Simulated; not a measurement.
Reaction (ligand exchange at a B–O bond): `[CH3][Al]([CH3])[O]B(O)O` + HBr → `OB(O)Br` + `[CH3][Al]([CH3])[OH]`

Isolated molecules relaxed with PBE0-D4/def2-TZVP; ΔE leaves out vibrations. CCSD(T)/CBS adds triple-zeta CCSD(T) − MP2 to the extrapolated MP2 energy (def2 sets, frozen cores). Functionals use def2-TZVPP. For Br outer-core shells are correlated without core-valence functions, which leaves a few kJ/mol of doubt a bond. Scalar relativity is left out up to krypton. Each species was taken in one conformer, which may not be the lowest.

`[CH3][Al]([CH3])[O]B(O)O`:

```xyz
15

C     2.133   -0.091   -0.227
Al    0.401    0.536    0.395
C     0.038    2.227    1.285
O    -0.943   -0.512    0.234
B    -1.443   -1.366   -0.685
O    -2.398   -2.303   -0.373
O    -1.002   -1.304   -1.985
H     2.853    0.720   -0.361
H     2.570   -0.796    0.489
H     2.031   -0.625   -1.176
H     0.948    2.774    1.543
H    -0.538    2.074    2.203
H    -0.568    2.877    0.645
H    -2.644   -2.257    0.553
H    -1.437   -1.955   -2.540
```

HBr:

Cartesian coordinates in Å:
```
Br -0.183 0.675 -0.122
H 0.183 -0.675 0.122
```

`OB(O)Br`:

Cartesian coordinates in Å:
```
O -0.225 -0.730 0.854
B -0.027 0.199 -0.111
O 0.829 -0.016 -1.128
Br -0.973 1.888 -0.070
H -0.857 -0.462 1.524
H 1.253 -0.878 -1.070
```

`[CH3][Al]([CH3])[OH]`:

Z-matrix (Å, degrees):
```
C
Al 1 1.945
H 1 1.095 2 111.5
H 1 1.095 2 111.0 3 -118.4
H 1 1.092 2 111.9 3 121.2
C 2 1.954 1 124.1 3 52.1
O 2 1.705 1 115.8 3 -127.1
H 6 1.094 2 111.9 1 27.5
H 6 1.096 2 110.5 1 -91.2
H 6 1.094 2 112.7 1 149.3
H 7 0.955 2 123.0 1 -179.6
```

| level | ΔE (kcal/mol) |
| --- | --- |
| PBE | 11.1 |
| CCSD/def2-TZVPP | 14.9 |
| CCSD(T)/def2-TZVPP | 14.2 |
| MP2/CBS(def2) | 11.7 |

**Question.** What does CCSD(T)/CBS give? (Estimate.)

**Answer.** The program gave: +13.4 kcal/mol. The listed levels differ from it by -2.3, 1.5, 0.8, -1.7 kcal/mol.

Largest T1 diagnostic among the species: 0.012.

In def2-TZVPP, CCSD(T) changes the Hartree–Fock value by −3.3 kcal/mol (the triples alone add −0.7 kcal/mol) and MP2 changes it by −5.0 kcal/mol. From PBE to PBE0 (25 % exact exchange), in def2-TZVPP and without D4, ΔE moves by +1.4 kcal/mol.

CCSD(T)/CBS has its own doubt, a few kJ/mol and more with outer-core shells, so smaller differences from it don't rank the levels.

Wall times of runs on species here (2 to 15 atoms): PBE0-D4/def2-TZVPP single point (4 runs), 0.5 to 6.5 s each on 2 threads, plus one NVIDIA H100 GPU for one of the runs; CCSD(T)/def2-TZVPP single point (4 runs), 0.89 s to 3.5 min each on 2 threads, plus one NVIDIA H100 GPU for one of the runs; PBE0-D4/def2-TZVP vibrational analysis (3 runs), 3.5 s to 4.7 min each on 2 threads; PBE0-D4/def2-TZVP relaxation (4 runs), 2.5 s to 1.9 min each on 2 threads, plus one NVIDIA H100 GPU for one of the runs. The processor was AMD EPYC 7R13 (where recorded). Some hosts and some GPUs were shared with other jobs. The program was a development build.
